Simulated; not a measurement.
Question: The mean radii <r> (bohr) of the occupied orbitals of an atom or ion are listed with their occupations. Calculated with a radial shooting solver on a logarithmic mesh with Libxc functionals: Dirac Kohn-Sham, PBE, spin-unpolarised, spherical densities, finite nucleus; Fermi nuclear charge, rms radius of each element as measured or else 0.836 A^(1/3) + 0.57 fm.

| orbital | occ. | <r> |
|---|---|---|
| 1s1/2 | 2 | 0.01481 |
| 2s1/2 | 2 | 0.06149 |
| 2p1/2 | 2 | 0.05011 |
| 2p3/2 | 4 | 0.05967 |
| 3s1/2 | 2 | 0.1599 |
| 3p1/2 | 2 | 0.1506 |
| 3p3/2 | 4 | 0.1679 |
| 3d3/2 | 4 | 0.1453 |
| 3d5/2 | 6 | 0.1505 |
| 4s1/2 | 2 | 0.3501 |
| 4p1/2 | 2 | 0.3495 |
| 4p3/2 | 4 | 0.3849 |
| 4d3/2 | 4 | 0.3850 |
| 4d5/2 | 6 | 0.3959 |
| 4f5/2 | 6 | 0.3944 |
| 4f7/2 | 8 | 0.4001 |
| 5s1/2 | 2 | 0.7507 |
| 5p1/2 | 2 | 0.7890 |
| 5p3/2 | 4 | 0.8712 |
| 5d3/2 | 4 | 1.013 |
| 5d5/2 | 6 | 1.045 |
| 6s1/2 | 2 | 1.714 |
| 6p1/2 | 2 | 1.931 |
| 6p3/2 | 2 | 2.142 |

Name the element and its charge. Open shells, if any, fill j = l - 1/2 first.

Answer: Z = 87, francium, charge +3: Fr3+ in [Hg] 6p4. The 1s radius gives Z: for a bare nucleus <r> = (2 gamma + 1)/(2Z) with gamma = sqrt(1 - (Z/c)^2), 0.01463 bohr for Z = 87, and screening makes it slightly larger (0.01481 here). The occupations add up to 84, and the charge is Z minus that.

Cost: the calculation behind this took 0.26 s of wall time on one thread (processor not recorded).
